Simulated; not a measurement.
Reactions of `COB(C)N`.

Calculated with an electronic-structure code (gas phase, PBE0-D4/def2-TZVP geometries, no zero-point term in ΔE). CBS: MP2 limit from def2 TZ/QZ plus the TZ coupled-cluster correction, frozen cores. This one scheme is used for every species. Open shells (•) are unrestricted, without spin–orbit coupling. For Br outer-core shells are correlated without core-valence functions, which leaves a few kJ/mol of doubt a bond. Scalar relativity is left out up to krypton. Each species was taken in one conformer, which may not be the lowest.

```csv
reaction,MP2/CBS(def2) (kJ/mol),CCSD(T)/CBS(def2) (kJ/mol)
`COB(C)N` → `COBCN`,202,197
`COB(C)N` → `CBNCO`,151,149
`COB(C)N` + `[SiH3][SiH]1C=N1` → `CB(N)[SiH3]` + `CO[SiH]1C=N1`,41,43
`COB(C)N` + silanol → `COB(N)O[SiH3]` + CH₄,-120,-121
`COB(C)N` → `CO[B]N`• + `[CH3]`•,469,458
`COB(C)N` + `F[Si](Cl)(Cl)Cl` → `CB(N)Cl` + `CO[Si](F)(Cl)Cl`,-2,-2
`COB(C)N` + `[Cl][Al]([Cl])[Br]` → `CB(N)Br` + `C[O][Al]([Cl])[Cl]`,48,50
`COB(C)N` + H₂S → `COB(C)S` + NH₃,24,28
`COB(C)N` + H₂O → `COB(N)O` + CH₄,-114,-114
`COB(C)N` + NH₃ → `CB(N)N` + CH₃OH,30,31
```

Largest T1 diagnostic: 0.017, for `[SiH3][SiH]1C=N1`.

Wall times of runs on species here: PBE0-D4/def2-TZVP vibrational analysis (19 runs), 0.8 s to 4.1 min each. They ran on 2 to 4 threads of various AMD EPYC, Arm Neoverse and Intel Xeon processors (where recorded). Some shared hosts; development build.
